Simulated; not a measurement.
Several settings on one geometry of trans-Cu(NH3)2(malonaldehydate)2 (C₆H₁₂CuN₂O₄) (that of the charge 0 doublet, PBE-D4/def2-SVP). The program on 2 threads of AMD EPYC 7R13 on a shared host and a share (18 GiB) of an NVIDIA H100 80GB HBM3; times are rough.

```tsv
atom	x (Å)	y (Å)	z (Å)
Cu1	-0.001	0.001	0.000
N2	-0.109	-0.113	2.314
H3	-0.806	-0.772	2.685
H4	-0.332	0.808	2.714
H5	0.800	-0.395	2.703
N6	0.111	0.111	-2.314
H7	0.801	0.778	-2.684
H8	-0.800	0.381	-2.707
H9	0.347	-0.808	-2.709
O10	2.036	-0.080	0.079
C11	2.763	0.950	-0.023
C12	2.363	2.302	-0.106
C13	1.022	2.738	-0.021
O14	-0.027	2.038	0.082
H15	3.870	0.768	-0.044
H16	3.149	3.067	-0.188
H17	0.870	3.849	-0.041
O18	-2.037	0.081	-0.079
C19	-2.765	-0.949	0.023
C20	-2.365	-2.301	0.106
C21	-1.024	-2.737	0.021
O22	0.025	-2.037	-0.082
H23	-3.871	-0.767	0.044
H24	-3.151	-3.066	0.187
H25	-0.871	-3.848	0.040
```

Totals from different functionals, basis sets or treatments of relativity can't be compared as stabilities.

The 6-31G sets use Cartesian d functions.

The spins typed aren't always the lowest for that charge.

Give the basis size and estimate the energy, ⟨S²⟩ and time of these runs.

```
run                   method  charge    state                                                                                                                further keys
  1  UKS RPBE-D4/aug-cc-pVDZ       0  doublet                                                fitting: {mean_field: def2-universal-jkfit}; scf: {lower_state_search: full}
  2     UKS ωB97X-V/def2-SVP       0  quartet  final_grid: {core_spheres: 20, valence_spheres: 16, degree: 47}; scf: {omitted_lower_state_checks: [starts]}; forces asked
  3    UKS LDA (SPW92)/6-31G      -1  singlet                                                                                                                           –
```


```tsv
run	functions	energy (Eh)	⟨S²⟩	wall time
1	443	-2287.0382	0.75	21 s
2	259	-2285.6507	3.76	11 s
3	161	-2278.3819	0.41	11 s
```

The highest occupied level of an anion often lies above zero with these methods, and sets without diffuse functions describe the outer electron poorly. At UKS LDA (SPW92)/6-31G the unrestricted singlet has broken spin symmetry (⟨S²⟩ up to 0.41).
